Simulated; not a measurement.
Task: These are the eigenvalues of the occupied orbitals of an atom or ion with whole-number occupations (hartree). Method: Dirac Kohn-Sham, LDA (Slater exchange, Perdew-Zunger correlation), spin-unpolarised, spherical densities, point nucleus; computed with a radial shooting solver on a logarithmic mesh with Libxc functionals.

| orbital | eigenvalue |
|---|---|
| 1s1/2 | -6250.264 |
| 2s1/2 | -1243.268 |
| 2p1/2 | -1203.184 |
| 2p3/2 | -894.0695 |
| 3s1/2 | -329.3048 |
| 3p1/2 | -311.3919 |
| 3p3/2 | -237.4047 |
| 3d3/2 | -211.3843 |
| 3d5/2 | -198.0790 |
| 4s1/2 | -92.24918 |
| 4p1/2 | -83.90738 |
| 4p3/2 | -63.21401 |
| 4d3/2 | -50.75227 |
| 4d5/2 | -47.26918 |
| 4f5/2 | -30.85307 |
| 4f7/2 | -29.84874 |
| 5s1/2 | -23.61623 |
| 5p1/2 | -20.04773 |
| 5p3/2 | -14.32555 |
| 5d3/2 | -9.28533 |
| 5d5/2 | -8.46101 |
| 6s1/2 | -4.87965 |
| 6p1/2 | -3.70646 |
| 5f5/2 | -2.68388 |
| 6p3/2 | -2.65672 |
| 5f7/2 | -2.53276 |
| 6d3/2 | -1.37434 |
| 6d5/2 | -1.28814 |
| 7d3/2 | -0.53806 |
| 7d5/2 | -0.52153 |

Which element is it, and in what charge state? The configuration may be excited. Open shells, if any, are shared by 2j + 1.

Result: Z = 107, bohrium, charge +3: Bh3+ in [Rn] 5f14 6d3 7d1. The list shows which subshells hold electrons but not how many an open one holds; the 1s level, -6250.3 hartree, gives Z - s = 111.8 by -(Z - s)^2/2, which with screening and relativity narrows Z to a few neighbours, and the depths of the outer levels then fix element, charge and occupations together.

Run time: the run behind this took 0.36 s of wall time on one thread (processor not recorded).
